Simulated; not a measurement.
Values are calculated unless marked as measured or tabulated.
All-electron atom: Ra47+ in [Kr] 4d5. Code: a radial shooting solver on a logarithmic mesh with Libxc functionals. Model: Dirac Kohn-Sham, PBE, spin-unpolarised, spherical densities, finite nucleus; open shells fill j = l - 1/2 first; Fermi nuclear charge, rms radius 5.7211 fm.

Radial electron density D(r) = 4 pi r^2 rho(r):

```
   r/bohr * D(r) (the largest magnitude, 167, reaches the edge; | marks zero)
  0.00092 |    *
 0.001037 |     *
  0.00117 |      *
 0.001319 |        *
 0.001487 |         *
 0.001676 |           *
  0.00189 |             *
 0.002114 |               *
 0.002384 |                 *
 0.002688 |                   *
  0.00303 |                      *
 0.003417 |                         *
 0.003852 |                            *
 0.004343 |                               *
 0.004897 |                                  *
 0.005521 |                                    *
 0.006225 |                                       *
 0.007019 |                                         *
 0.007914 |                                          *
 0.008923 |                                           *
  0.01006 |                                           *
  0.01134 |                                          *
  0.01279 |                                         *
  0.01442 |                                        *
  0.01626 |                                       *
  0.01833 |                                      *
  0.02067 |                                      *
   0.0233 |                                       *
  0.02607 |                                          *
  0.02939 |                                             *
  0.03314 |                                                 *
  0.03736 |                                                    *
  0.04212 |                                                      *
   0.0475 |                                                      *
  0.05355 |                                                    *
  0.06038 |                                                *
  0.06808 |                                            *
  0.07676 |                                          *
  0.08654 |                                           *
  0.09758 |                                             *
     0.11 |                                                *
    0.124 |                                                  *
   0.1399 |                                               *
   0.1577 |                                        *
   0.1778 |                                *
   0.2005 |                        *
    0.226 |                   *
   0.2548 |                   *
   0.2873 |                   *
   0.3214 |                  *
   0.3624 |               *
   0.4086 |           *
   0.4606 |      *
   0.5194 |  *
   0.5856 |*
   0.6603 *
   0.7444 *
   0.8394 *
   0.9464 *
    1.067 *
```

D(r) has 4 maxima, at r = 0.00959, 0.0446, 0.122, 0.294 bohr, and minima at 0.0192, 0.0805, 0.251 bohr, inside which lie 2.05, 11.04, 29.54 electrons.

Run time: the run behind this took 0.15 s of wall time on one thread (processor not recorded).
